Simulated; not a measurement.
Reaction (redistribution): `OC[SiH](O)[SiH3]` + `O=C[Se][GeH3]` → `[SiH3][Se][GeH3]` + `O=C[SiH](O)CO`

Gas-phase electronic energies from the program, PBE0-D4/def2-TZVP geometries. CCSD(T)/CBS adds triple-zeta CCSD(T) − MP2 to the extrapolated MP2 energy (def2 sets, frozen cores). Functionals use def2-TZVPP. B3LYP here is the variant with VWN-RPA as its local correlation; programs differ in this. For Ge, Se outer-core shells are correlated without core-valence functions, which leaves a few kJ/mol of doubt a bond. Scalar relativity is left out up to krypton. Each species was taken in one conformer, which may not be the lowest.

```json
{"level": "PBE0-D4", "ΔE (kJ/mol)": "-45.1", "difference from CCSD(T)/CBS": "14.1"}
{"level": "B3LYP-D4", "ΔE (kJ/mol)": "-47.0", "difference from CCSD(T)/CBS": "12.2"}
{"level": "ωB97X-V", "ΔE (kJ/mol)": "-56.0", "difference from CCSD(T)/CBS": "3.2"}
{"level": "ωB97M-V", "ΔE (kJ/mol)": "-62.6", "difference from CCSD(T)/CBS": "-3.4"}
{"level": "B2PLYP", "ΔE (kJ/mol)": "-51.2", "difference from CCSD(T)/CBS": "8.0"}
{"level": "r2SCAN", "ΔE (kJ/mol)": "-40.4", "difference from CCSD(T)/CBS": "18.8"}
{"level": "PBE0", "ΔE (kJ/mol)": "-44.7", "difference from CCSD(T)/CBS": "14.5"}
{"level": "HF/def2-TZVPP", "ΔE (kJ/mol)": "-78.2", "difference from CCSD(T)/CBS": "-19.0"}
{"level": "MP2/def2-TZVPP", "ΔE (kJ/mol)": "-58.8", "difference from CCSD(T)/CBS": "0.4"}
{"level": "CCSD/def2-TZVPP", "ΔE (kJ/mol)": "-60.2", "difference from CCSD(T)/CBS": "-1.0"}
{"level": "CCSD(T)/def2-TZVPP", "ΔE (kJ/mol)": "-54.5", "difference from CCSD(T)/CBS": "4.7"}
{"level": "HF/def2-QZVPP", "ΔE (kJ/mol)": "-78.4", "difference from CCSD(T)/CBS": "-19.2"}
{"level": "SCS-MP2/def2-QZVPP", "ΔE (kJ/mol)": "-63.6", "difference from CCSD(T)/CBS": "-4.4"}
{"level": "HF/CBS(def2)", "ΔE (kJ/mol)": "-78.5", "difference from CCSD(T)/CBS": "-19.3"}
{"level": "MP2/CBS(def2)", "ΔE (kJ/mol)": "-63.5", "difference from CCSD(T)/CBS": "-4.3"}
{"level": "CCSD/CBS(def2)", "ΔE (kJ/mol)": "-64.8", "difference from CCSD(T)/CBS": "-5.6"}
{"level": "CCSD(T)/CBS", "ΔE (kJ/mol)": "-59.2", "difference from CCSD(T)/CBS": "0"}
```

Largest T1 diagnostic among the species: 0.014.

From PBE to PBE0 (25 % exact exchange), in def2-TZVPP and without D4, ΔE moves by −15.0 kJ/mol. In def2-TZVPP, CCSD(T) changes the Hartree–Fock value by +23.6 kJ/mol (the triples alone add +5.6 kJ/mol) and MP2 changes it by +19.4 kJ/mol.

CCSD(T)/CBS has its own doubt, a few kJ/mol and more with outer-core shells, so smaller differences from it don't rank the levels.

Wall times of runs on species here (8 to 13 atoms): B97M-V/def2-TZVPP single point, 3.8 s; B3LYP-D4/def2-TZVPP single point (4 runs), 3.2 to 13 s each; wB97X-V/def2-TZVPP single point (4 runs), 4.8 to 19 s each; MP2/def2-QZVPP single point (4 runs), 15 to 72 s each; PBE0-D4/def2-TZVP relaxation (4 runs), 11 s to 3.4 min each; CCSD(T)/def2-TZVPP single point (4 runs), 69 s to 6.7 min each. They ran on 4 threads of various Arm Neoverse and Intel Xeon processors. The hosts were shared, so the times are rough. The program was a development build.
